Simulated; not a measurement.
## Relative stability

The two ends of one reaction step of CH5F2NSi, closed shell (PBE0-D4/def2-TZVP).

A:

```xyz
10
angstrom
Si -1.1461 1.1184 1.1251
N 0.1840 -0.4047 0.6480
C 0.5603 -0.4893 -0.7733
H -0.2437 -1.2725 0.9584
F -2.1029 0.6268 -0.1137
F -0.1823 2.1689 0.3130
H 1.0057 -0.2637 1.2290
H -0.3439 -0.6372 -1.3602
H 1.0072 0.4582 -1.0673
H 1.2616 -1.3048 -0.9588
```

B:

Si1  (-0.891, 0.508, 0.939)
N2  (0.421, -0.337, 0.316)
C3  (0.785, -0.459, -1.083)
H4  (-1.038, 0.228, 2.375)
F5  (-2.206, 0.116, 0.138)
F6  (-0.801, 2.086, 0.748)
H7  (1.125, -0.658, 0.961)
H8  (-0.067, -0.186, -1.708)
H9  (1.622, 0.191, -1.357)
H10  (1.050, -1.490, -1.331)
(Å)

Computed with an electronic-structure code (basis: def2-TZVPP); correlated methods freeze the cores. B3LYP uses VWN-RPA correlation.

Q: Which structure is lower at CCSD(T), and by how much? (Judge from chemistry; the value comes from the calculation.)

A: Computed: B, by 132.8 kJ/mol (electronic energy, against the other). By their contacts, A is CH₅F₂NSi ([CH3][NH2][Si]([F])[F]) and B is CH₅F₂NSi ([CH3][NH][SiH]([F])[F]).

All methods give the same order:

```json
{"method": "SPW92", "E(B) − E(A) (kJ/mol)": "-112.3"}
{"method": "PBE-D4", "E(B) − E(A) (kJ/mol)": "-110.8"}
{"method": "BLYP-D4", "E(B) − E(A) (kJ/mol)": "-110.6"}
{"method": "r2SCAN-D4", "E(B) − E(A) (kJ/mol)": "-136.5"}
{"method": "B97M-V", "E(B) − E(A) (kJ/mol)": "-129.7"}
{"method": "PBE0-D4", "E(B) − E(A) (kJ/mol)": "-127.4"}
{"method": "B3LYP-D4", "E(B) − E(A) (kJ/mol)": "-124.8"}
{"method": "r2SCAN0-D4", "E(B) − E(A) (kJ/mol)": "-143.3"}
{"method": "BHLYP-D4", "E(B) − E(A) (kJ/mol)": "-141.6"}
{"method": "CAM-B3LYP-D4", "E(B) − E(A) (kJ/mol)": "-132.0"}
{"method": "wB97X-V", "E(B) − E(A) (kJ/mol)": "-134.0"}
{"method": "wB97M-V", "E(B) − E(A) (kJ/mol)": "-120.7"}
{"method": "B2PLYP", "E(B) − E(A) (kJ/mol)": "-133.9"}
{"method": "PBE-QIDH", "E(B) − E(A) (kJ/mol)": "-143.4"}
{"method": "RPA on PBE", "E(B) − E(A) (kJ/mol)": "-124.4"}
{"method": "HF", "E(B) − E(A) (kJ/mol)": "-162.7"}
{"method": "MP2", "E(B) − E(A) (kJ/mol)": "-144.5"}
{"method": "CCSD", "E(B) − E(A) (kJ/mol)": "-136.9"}
{"method": "CCSD(T)", "E(B) − E(A) (kJ/mol)": "-132.8"}
```

No T1 diagnostic of these runs exceeds 0.012.

Labels in which every atom is bracketed show which atoms are joined, not bond orders.

For scale, one of the runs: CCSD(T)/def2-TZVPP, 236 basis functions (an equivalent command: `dft run in.yaml --threads 4`). The run took 33 s on 4 CPU threads (shared host), with 5 GiB of host memory at its peak.
